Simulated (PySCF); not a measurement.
A GIAO shielding run with PySCF 2.14 (density fitting, non-relativistic, gas phase) on `[GaH3-][n+]1ccc(C2CC2)cc1`, C8H12GaN:

```
$ OMP_NUM_THREADS=1 python probes_run.py task.json out

{"job": {"kind": "nmr", "xc": "PBE0", "basis": "pcSseg-1"}, "charge": 0, "multiplicity": 1}
Ga     4.071524    -0.124283    -0.816785
N      2.002901    -0.183193    -0.374483
C      1.147703     0.623029    -1.012024
C     -0.207753     0.646074    -0.725157
C     -0.723708    -0.201144     0.266364
C     -2.156490    -0.235413     0.624784
C     -3.219547    -0.045307    -0.432281
C     -2.995266     1.020543     0.579641
C      0.190340    -1.038030     0.919068
C      1.532334    -1.000646     0.571392
H      4.423969    -1.641196    -0.517964
H      4.561444     0.947680     0.243157
H      3.973908     0.352008    -2.326622
H      1.580331     1.265093    -1.784011
H     -0.852410     1.327577    -1.283664
H     -2.393192    -0.942745     1.423954
H     -2.876535     0.124226    -1.456726
H     -4.116328    -0.664968    -0.356348
H     -3.733008     1.153968     1.374560
H     -2.497866     1.943636     0.269539
H     -0.144657    -1.724490     1.699020
H      2.268265    -1.647460     1.056908
```

Hardware: 1 thread of an Arm Neoverse V2, shared host. The job also computes population analyses, field gradients, ring-centre shieldings.

(1) How large is the calculation?

(2) How long does it take, and how much memory does it need?

(3) And these other runs on the same molecule and hardware: GIAO shielding at B3LYP/pcSseg-1?

Answers

(1) 98 electrons, 254 basis functions and 1383 auxiliary functions.

(2) 66 s of wall time, with 12 SCF cycles and 5 response iterations; peak memory 1.4 GiB. Times on a shared host scatter by some tens of per cent.

(3) B3LYP/pcSseg-1: 254 functions, 65 s.
